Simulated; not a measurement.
Values are calculated unless marked as measured or tabulated.
Mg3+, 9 electrons, occupied as [He] 2s2 2p5. Level of theory: non-relativistic Kohn-Sham, Tao-Mo meta-GGA, spin-polarised, spherical densities, point nucleus; open shells are filled with parallel spins first; meta-GGA in the generalised Kohn-Sham scheme (a radial shooting solver on a logarithmic mesh with Libxc functionals).

Unscreened Slater integrals over Kohn-Sham orbitals (cm^-1). They are taken over the spin-up orbitals.

F0(2p,2p): 315580
F2(2p,2p): 144970
F0(2p,2s): 304500
G1(2p,2s): 183000
F0(2p,1s): 445050
G1(2p,1s): 57760
F0(2s,2s): 297500
F0(2s,1s): 420230
G0(2s,1s): 33275
F0(1s,1s): 1581100

Derived for the open shells (J is the average intra-shell exchange parameter used in DFT+U). 2p: J = F2/5 = 28990 cm^-1.

Run time: the calculation behind this needed 0.11 s on one thread (processor not recorded).
